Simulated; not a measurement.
Reactions of CH8AlGaSi (`C[SiH]([AlH2])[GaH2]`).

Computed with an electronic-structure code on PBE0-D4/def2-TZVP structures; ΔE is electronic, products minus reactants. CCSD(T)/CBS is the MP2 limit (def2-TZVPP, def2-QZVPP) plus CCSD(T) − MP2 in def2-TZVPP, frozen cores. This one scheme is used for every species, atoms too. For atomizations the MP2-based limit and the directly extrapolated one differ by several kJ/mol either way, and by 10 to 25 for some Ge, Se and Sn compounds, so smaller differences from it don't rank the levels. Functionals use def2-TZVPP. B3LYP here is the variant with VWN-RPA as its local correlation; programs differ in this. Open shells (•) are unrestricted, without spin–orbit coupling. Spin–orbit coupling would lower the free atoms: a little for Al, C, Si; clearly for Ga. Bonds to Ga, Ge are less sure, by a few kJ/mol each and by 10 to 20 or more in all where they break to atoms, as the def2 sets lack core-valence functions. Scalar relativity is left out up to krypton. Each species was taken in one conformer, which may not be the lowest.

```json
{"reaction": "`C[SiH]([AlH2])[GaH2]` + HCl → `C[SiH]([AlH2])Cl` + `[GaH3]`", "CCSD(T)/CBS(def2) (kcal/mol)": "-15.8"}
{"reaction": "`C[SiH]([AlH2])[GaH2]` + NH₃ → `C[SiH](N)[AlH2]` + `[GaH3]`", "CCSD(T)/CBS(def2) (kcal/mol)": "-0.9"}
{"reaction": "`C[SiH]([AlH2])[GaH2]` + `CCN` → `CC[NH][AlH2]` + `C[SiH2][GaH2]`", "CCSD(T)/CBS(def2) (kcal/mol)": "-21.0"}
{"reaction": "`C[SiH]([AlH2])[GaH2]` → Al• + C• + Ga• + 8 H• + Si•", "CCSD(T)/CBS(def2) (kcal/mol)": "822.4"}
{"reaction": "`C[SiH]([AlH2])[GaH2]` + `N[SiH2]OC=O` → `O=CO[SiH2][NH][AlH2]` + `C[SiH2][GaH2]`", "CCSD(T)/CBS(def2) (kcal/mol)": "-24.4"}
{"reaction": "`C[SiH]([AlH2])[GaH2]` + H₂O → `C[SiH](O)[GaH2]` + `[AlH3]`", "CCSD(T)/CBS(def2) (kcal/mol)": "?"}
{"reaction": "`C[SiH]([AlH2])[GaH2]` + `[GeH3][GeH3]` → `C[SiH]([GaH2])[GeH2][GeH3]` + `[AlH3]`", "CCSD(T)/CBS(def2) (kcal/mol)": "?"}
{"reaction": "`C[SiH]([AlH2])[GaH2]` + CH₄ → `C[SiH](C)[AlH2]` + `[GaH3]`", "CCSD(T)/CBS(def2) (kcal/mol)": "10.8"}
{"reaction": "`C[SiH]([AlH2])[GaH2]` + `O[SiH2][AlH2]` → `[AlH2][O][SiH2][AlH2]` + `C[SiH2][GaH2]`", "CCSD(T)/CBS(def2) (kcal/mol)": "?"}
{"reaction": "`C[SiH]([AlH2])[GaH2]` + `O[SiH3]` → `C[SiH]([AlH2])O[SiH3]` + `[GaH3]`", "CCSD(T)/CBS(def2) (kcal/mol)": "-16.2"}
```

(1) Fill in the missing values. (Estimate.)

Largest T1 diagnostic: 0.018, for Al•.

## Answers

(1) Computed: `C[SiH]([AlH2])[GaH2]` + H₂O → `C[SiH](O)[GaH2]` + `[AlH3]`: -14.6 kcal/mol; `C[SiH]([AlH2])[GaH2]` + `[GeH3][GeH3]` → `C[SiH]([GaH2])[GeH2][GeH3]` + `[AlH3]`: -4.7 kcal/mol; `C[SiH]([AlH2])[GaH2]` + `O[SiH2][AlH2]` → `[AlH2][O][SiH2][AlH2]` + `C[SiH2][GaH2]`: -35.6 kcal/mol.

Wall-clock times of runs on species here (2 to 16 atoms): PBE0-D4/def2-TZVPP single point (22 runs), 0.2 to 7 s each on 2 to 4 threads, plus one NVIDIA H100 GPU for one of the runs; MP2/def2-QZVPP single point (15 runs), 4.3 to 50 s each on 2 to 4 threads, plus one NVIDIA H100 GPU for one of the runs; PBE0-D4/def2-TZVP relaxation (22 runs), 0.65 s to 2.5 min each on 2 to 4 threads, plus one NVIDIA H100 GPU for one of the runs; PBE0-D4/def2-TZVP vibrational analysis (19 runs), 0.8 s to 4.6 min each on 2 to 4 threads, plus one NVIDIA H100 GPU for one of the runs. They ran on various AMD EPYC, Arm Neoverse and Intel Xeon processors (where recorded). Some hosts and some GPUs were shared with other jobs. The program was a development build.
